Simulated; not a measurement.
Reactions of `N=[CH][AlH][CH2][SiH3]`.

Computed with an electronic-structure code on PBE0-D4/def2-TZVP structures; ΔE is electronic, products minus reactants. CCSD(T)/CBS is the MP2 limit (def2-TZVPP, def2-QZVPP) plus CCSD(T) − MP2 in def2-TZVPP, frozen cores. This one scheme is used for every species, atoms too. DFT in def2-TZVPP. B3LYP here is the variant with VWN-RPA as its local correlation; programs differ in this. No spin–orbit coupling; open shells (•) take unrestricted orbitals. Spin–orbit coupling would lower the free atoms: a little for Al, C, Si. Elements past krypton have def2 core potentials. For Sn outer-core shells are correlated without core-valence functions, so the limit isn't a true one: a few kJ/mol of doubt a bond, and 10 to 20 or more in all where bonds break to atoms. One conformer a species, not always the lowest.

| reaction | CCSD(T)/CBS(def2) (kJ/mol) |
| --- | --- |
| `N=[CH][AlH][CH2][SiH3]` + `OC1=CS1` → `[SiH3]OC1=CS1` + `[CH3][AlH][CH]=N` | ? |
| `N=[CH][AlH][CH2][SiH3]` → `C=C([SiH3])[NH][AlH2]` | -64 |
| `N=[CH][AlH][CH2][SiH3]` → Al• + 2 C• + 8 H• + N• + Si• | 4417 |
| `N=[CH][AlH][CH2][SiH3]` + CH₃NH₂ → `CNC=N` + `[AlH2][CH2][SiH3]` | -17 |
| `N=[CH][AlH][CH2][SiH3]` + `C=C(F)S` → `C=C(F)S[SiH3]` + `[CH3][AlH][CH]=N` | -50 |
| `N=[CH][AlH][CH2][SiH3]` + `F[CH2][SnH3]` → `F[CH2][SnH2][SiH3]` + `[CH3][AlH][CH]=N` | -23 |
| `N=[CH][AlH][CH2][SiH3]` + H₂ → `N=[CH][AlH2]` + `C[SiH3]` | ? |
| `N=[CH][AlH][CH2][SiH3]` + HCl → `[SiH3][CH2][AlH][Cl]` + `C=N` | -182 |
| `N=[CH][AlH][CH2][SiH3]` + NH₃ → `[NH2][AlH][CH2][SiH3]` + `C=N` | -108 |
| `N=[CH][AlH][CH2][SiH3]` + `[SiH3]S` → `[SiH3][CH2][AlH][S][SiH3]` + `C=N` | ? |

Question: Fill in the missing values. (Estimate.)

Answer: The calculation gave: `N=[CH][AlH][CH2][SiH3]` + `OC1=CS1` → `[SiH3]OC1=CS1` + `[CH3][AlH][CH]=N`: -82.7 kJ/mol; `N=[CH][AlH][CH2][SiH3]` + H₂ → `N=[CH][AlH2]` + `C[SiH3]`: -1.9 kJ/mol; `N=[CH][AlH][CH2][SiH3]` + `[SiH3]S` → `[SiH3][CH2][AlH][S][SiH3]` + `C=N`: -140.7 kJ/mol.

Largest T1 diagnostic: 0.018, for Al•.

Wall-clock times of runs on species here (2 to 14 atoms): PBE0-D4/def2-TZVPP single point (22 runs), 0.05 to 8.5 s each; MP2/def2-QZVPP single point (17 runs), 4.9 to 48 s each; PBE0-D4/def2-TZVP relaxation (22 runs), 0.15 s to 1.9 min each; PBE0-D4/def2-TZVP vibrational analysis (17 runs), 0.15 s to 5.4 min each. They ran on 2 to 4 threads of various AMD EPYC, Arm Neoverse and Intel Xeon processors (where recorded). Some hosts were shared, and the program was a development build.
